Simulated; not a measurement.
The nuclear charge of the uranium ion U+ is varied continuously with 91 electrons held in [Rn] 5f3 7s2. Calculated with a radial shooting solver on a logarithmic mesh with Libxc functionals: scalar-relativistic Kohn-Sham, r2SCAN, spin-polarised, spherical densities, finite nucleus; open shells are filled with parallel spins first (spin-orbit coupling, left out, can overturn this in heavy ions); meta-GGA in the generalised Kohn-Sham scheme; Fermi nuclear charge, rms radius 5.8571 fm. By the Hellmann-Feynman theorem dE/dZ = E(electron-nucleus)/Z, the electronic potential at the nucleus (averaged over a nucleus of fixed radius). The scalar-relativistic energy here is not variational (the density holds large components alone), so the two differ by a part that grows with Z.

Z      E (hartree)  E(electron-nucleus)/Z (hartree)  HOMO  e(HOMO) (eV)  <r> HOMO (bohr)
91     -27193.1782                         -754.774    5f        -0.526            1.795
91.25  -27384.6734                         -758.256    5f        -2.787            1.650
91.5   -27577.0654                         -761.737    5f        -5.404            1.559
91.75  -27770.3552                         -765.222    7s        -8.045            3.944
92     -27964.5444                         -768.715    7s        -9.732            3.797
92.25  -28159.6351                         -772.214    7s       -11.504            3.667
92.5   -28355.6295                         -775.722    7s       -13.357            3.550
92.75  -28552.5302                         -779.239    7s       -15.286            3.444
93     -28750.3398                         -782.766    7s       -17.289            3.348

The central difference of E at Z = 92 is -778.560 hartree, to compare with the third column; the second derivative is -14.4 hartree.

Run times: 9 timed runs behind this took 0.48 to 0.83 s of wall time each (median 0.5 s), on one thread (processor not recorded).
